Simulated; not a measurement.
A nudged elastic band was laid between two geometries of CH₅Ga (7 atoms, charge 0, multiplicity 1).

Method: RKS PBE-D4/def2-SVP.

```
movable images  : 7
climbing image  : yes
spring          : 5.0 eV/Å²
optimiser       : quadratic models (default)
start path      : through a guess of the saddle point
force threshold : 0.05 eV/Å
iteration limit : 60
end points      : relaxed
```

Image 0:

```xyz
7
Properties=species:S:1:pos:R:3
Ga 0.236 0.002 0.118
H 0.207 -0.001 1.706
H 1.635 -0.003 -0.631
C -1.473 0.004 -0.873
H -2.045 -0.914 -0.620
H -2.098 0.862 -0.547
H -1.345 0.050 -1.971
```

Image 8:

```xyz
7
Properties=species:S:1:pos:R:3
Ga 0.494 0.063 -1.592
H 0.513 -0.043 1.422
H 1.240 -0.022 1.168
C -1.487 0.008 -1.031
H -1.735 -0.914 -0.460
H -1.766 0.879 -0.396
H -2.142 0.029 -1.931
```

Problem. Which bonds break or form, and what moves?

Solution. Bonds broken: Ga1–H2, Ga1–H3. Bonds formed: H2–H3. CH5Ga becomes CH3Ga + H2.

Problem. Give the energies along the band, and the barrier.

Solution. The forces met the threshold. The highest image is number 4 of 0 to 8, 52.7 kcal/mol above the first end and 35.0 kcal/mol above the last; the last end lies 17.7 kcal/mol above the first. A vibrational analysis at the climbing image gives one clearly imaginary mode, 1132i cm⁻¹: a first-order saddle point. The orbitals stay closed-shell, which can raise the energy where a bond breaks towards radicals; this wasn't checked here.

| image | path coordinate (Å) | energy (kcal/mol) | Ga1–H2 (Å) | Ga1–H3 (Å) | H2–H3 (Å) |
| --- | --- | --- | --- | --- | --- |
| 0 | 0.00 | 0.0 | 1.59 | 1.59 | 2.74 |
| 1 | 0.46 | 2.2 | 1.58 | 1.58 | 2.64 |
| 2 | 0.92 | 11.7 | 1.58 | 1.56 | 2.34 |
| 3 | 1.37 | 34.5 | 1.65 | 1.53 | 1.89 |
| 4 | 1.83 | 52.7 | 1.88 | 1.57 | 1.44 |
| 5 | 2.20 | 37.9 | 2.03 | 1.72 | 1.02 |
| 6 | 2.58 | 20.8 | 2.36 | 2.09 | 0.79 |
| 7 | 2.95 | 18.1 | 2.71 | 2.46 | 0.78 |
| 8 | 3.32 | 17.7 | 3.02 | 2.86 | 0.77 |

Problem. What is the geometry of the highest image?

Solution. 
```xyz
7
Properties=species:S:1:pos:R:3
Ga 0.456 0.020 -0.679
H 0.288 -0.025 1.191
H 1.532 0.005 0.467
C -1.515 0.004 -0.924
H -1.929 -0.917 -0.469
H -1.957 0.876 -0.403
H -1.758 0.038 -2.001
```

Problem. What are the harmonic wavenumbers there?

Solution. 1132i, 168, 400, 485, 538, 758, 777, 1113, 1147, 1368, 1379, 1948, 2993, 3101, 3118 cm⁻¹.

The band took 15 iterations and of the order of 2.8 core-minutes.

The run took 2.8 min on 1 thread of Arm Neoverse V1, with other jobs on the host, peak memory 0.12 GiB.
